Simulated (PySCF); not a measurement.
## [AtO2]-, singlet: computed properties

Level of theory: PySCF, PBE0, basis At def2-TZVPD with ECP60, O def2-TZVPD (scalar-relativistic core potentials, no spin–orbit coupling, density fitting).

The structure is a minimum.

```xyz
3
charge -1 multiplicity 1, angstrom
At    0.0000    0.0000   -0.1503
O     1.5772    0.0000    1.0067
O    -1.5772    0.0000    1.0067
```

* Point group: C2v
* Bond lengths: At–O 1.956 Å (×2)
* Bond angles: O–At–O 107.5°
* Principal quadrupole moments (Buckingham, traceless) about the centre of mass: -12.01, 3.03, 8.98 D Å
* Heat capacity Cp at 298.15 K: 48.3 J/(mol K)
* Enthalpy at 298.15 K above 0 K: 11.97 kJ/mol
* Principal polarisabilities: 61.3, 65.0, 76.5 bohr³
* Zero-point energy: 9.3 kJ/mol
* Lowest empty level: 2.95 eV
* Entropy at 298.15 K and 1 bar: 284.2 J/(mol K)
* Rotational symmetry number: 2
* Dipole moment about the centre of mass: 5.71 D
* Highest occupied level: -0.51 eV
* Rotational constants: 0.4536, 0.2118, 0.1444 cm⁻¹

Harmonic modes (masses in u: At 209.987, O 15.995):
```tsv
symmetry	ω (cm⁻¹)	IR (km/mol)	type
a1	220	17.8	bend
b2	668	158	stretch
a1	671	36.8	stretch
```

In C2v the vibrations span 2a1 + b2. Here b1 is antisymmetric to the molecular plane and b2 lies in it.

Charges (e); Mulliken and Löwdin values are unreliable with diffuse functions:
| atom | Mulliken | Löwdin | polar tensor | Mayer order to At1 |
| --- | --- | --- | --- | --- |
| At1 | 0.51 | 1.21 | 0.57 | – |
| O2,3 | -0.76 | -1.11 | -0.79 | 1.21 |

Mulliken populations on At1 (electrons outside its core potential): s 3.97, p 10.04, d 10.33, f 0.14.

Outer orbital energies (eV). occupied: -14.41, -5.16, -5.00, -4.58, -2.39, -2.23, -2.15, -0.51; empty: 2.95, 3.27, 3.63, 3.93.

Counting electrons, astatine keeps 4 of its valence electrons outside its bonds, so the VSEPR class is AX2E2 and the expected shape is bent (C2v), as computed.

This need not be the most stable arrangement of these atoms. The lowest empty level of this anion is unbound, so it and the gap depend on the basis. Spin–orbit coupling, left out here, can matter for elements this heavy.

The final relaxation and frequency run took of the order of 4 core-minutes on a shared host.
